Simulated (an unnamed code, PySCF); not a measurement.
tert-butylamine (C₄H₁₁N), SMILES C(N)(C)(C)C.

Geometry: r2SCAN-D4/def2-SVP. Other conformers were not sampled.

Vertical ionisation energy (IE) and electron affinity (EA) in eV. Rows of orbital energies are one-electron estimates. Where ΔSCF, EOM or ADC give a negative EA the extra electron is unbound and the value depends on the basis.

| level | IE | EA |
|---|---|---|
| −ε(HOMO), −ε(LUMO), r2SCAN/def2-TZVP (PySCF) | [?] | [?] |
| ΔSCF, ωB97X-V/def2-SVPD (unnamed code), final states of multiplicity 2 and 2 | 9.38 | -2.13 |

Q: Complete the blanks. (The exact figures need the calculation; the answer reports its results.)

A: 
- −ε(HOMO), −ε(LUMO), r2SCAN/def2-TZVP (PySCF), IE: 5.73
- −ε(HOMO), −ε(LUMO), r2SCAN/def2-TZVP (PySCF), EA: -0.70

Q: What vertical singlet–triplet gap does ΔSCF give with ωB97X-V/def2-SVPD (unnamed code)? (Estimate from the structure and the level; the computed values follow.)

A: 6.62 eV (triplet above singlet where positive).
